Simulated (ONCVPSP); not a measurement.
## Logarithmic derivatives: Tm (Z = 69), ONCV

```
Element                 : thulium
Generator               : ONCVPSP 4.0.1
Type                    : optimised norm-conserving Vanderbilt (ONCV)
Functional              : PBE
Relativity              : scalar-relativistic
Frozen core             : [Kr] 4d10
Valence charge          : 23
Reference configuration : 4f13 5s2 5p6 6s2
Partial waves           : 5s+6s: rc 2.30 bohr, ncon 4, nbas 8, qcut 6.9 1/bohr, 2 projectors; 5p: rc 2.45 bohr, ncon 4, nbas 7, qcut 6.1 1/bohr, 2 projectors, debl 1.7 Ha; d scattering state at 0.41 Ha: rc 2.35 bohr, ncon 4, nbas 9, qcut 3.8 1/bohr, 1 projector; 4f: rc 0.95 bohr, ncon 4, nbas 9, qcut 20.7 1/bohr, local
Local potential         : the f channel
Core correction         : Teter function, fcfact 5.75, rcfact 1.55
```

In the d channel the program set the typed energies aside and used 0.050 Ha.

The phase is arctan(r·R′/R) of the radial function R(r), unwrapped; energies in Ha, scanned from -3 to 5 Ha. A pole is an energy at which the radial function vanishes at the test radius. The pseudo phase is shifted by a multiple of π to meet the all-electron one at the reference energy, and phase errors are pseudo minus all-electron; the curves can meet again beyond the range given. Levels narrower than the energy grid can be missing from the lists of poles.

```
channel  radius (bohr)  reference energy (Ha)  poles, all-electron      poles, pseudo  unbroken range about the reference energy with phases within 0.05 rad  phase error 1 Ha above the reference energy (rad)
      s           2.33                  -0.14          -1.86, 2.71  -1.86, 2.14, 3.06                                                              below 2.1                                             -0.003
      p           2.49                  -0.99          -0.82, 3.01        -0.82, 2.97                                                              below 4.3                                             -0.000
      d           2.39                   0.05                 0.78               0.79                                                              below 1.7                                             +0.008
      f           0.96                  -0.11                 1.74               1.91                                                            -1.6 to 3.2                                             +0.008
```

Note: ghosts flagged at negative energy: s at -817.1 eV, p at -398.0 eV, d at -219.8 eV; GHOST(+) flagged for s at 65.5 eV. A true bound ghost makes a file unfit for plane-wave use.

Phases in the p channel:

```tsv
E (Ha)	all-electron	pseudo
-2.98	1.349	1.349
-2.54	1.317	1.317
-2.10	1.264	1.264
-1.66	1.143	1.143
-1.22	0.201	0.200
-0.78	-1.609	-1.609
-0.34	-1.834	-1.834
0.10	-2.074	-2.074
0.54	-2.751	-2.751
0.98	-3.974	-3.974
1.42	-4.395	-4.395
1.86	-4.548	-4.549
2.30	-4.629	-4.631
2.74	-4.684	-4.687
3.18	-4.729	-4.734
3.62	-4.772	-4.784
4.06	-4.824	-4.852
4.50	-4.902	-4.995
4.94	-5.069	-5.777
```

Time and hardware: the ONCVPSP run behind this took 5.7 s of wall time on one thread (processor not recorded).
